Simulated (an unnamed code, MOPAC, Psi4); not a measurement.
Species: C$_{3}$H$_{6}$O$_{2}$ (charge 0, singlet). SMILES: C(C(O)=O)C
Geometry: optimised at B3LYP-D3(BJ)/def2-TZVP (unnamed code).

Quantity: size of the dipole moment, in D. Terms: six Cartesian d functions in 6-31G* and its kin unless marked 5d; 6-311+G** with 5d; spin-orbit terms left out; dispersion terms only where a functional's name holds one; PM7 with its own dispersion and hydrogen-bond terms; non-relativistic. First-principles rows: single points at B3LYP-D3(BJ) geometries (unnamed code). Semi-empirical rows: dipoles at the shared geometry.

```csv
level,program,size of the dipole moment (D)
PM7,MOPAC,1.76
PBE/3-21G,unnamed code,1.19
BLYP/6-31G*,unnamed code,1.39
B3LYP/6-31G*,unnamed code,1.44
B3LYP/cc-pVDZ,unnamed code,1.45
PBE0/6-311+G**,unnamed code,1.60
wB97X-D/6-311+G**,Psi4,1.62
```

No value to compare with is used here. The 7 habitual levels span 1.19 (PBE/3-21G) to 1.76 D (PM7).

The levels are drawn from those run, B3LYP/6-31G* more often than the rest, none by its result; left out are runs that failed, that the program found above a lower state of the same kind, or whose <S^2> lies over 0.5 above the pure value.
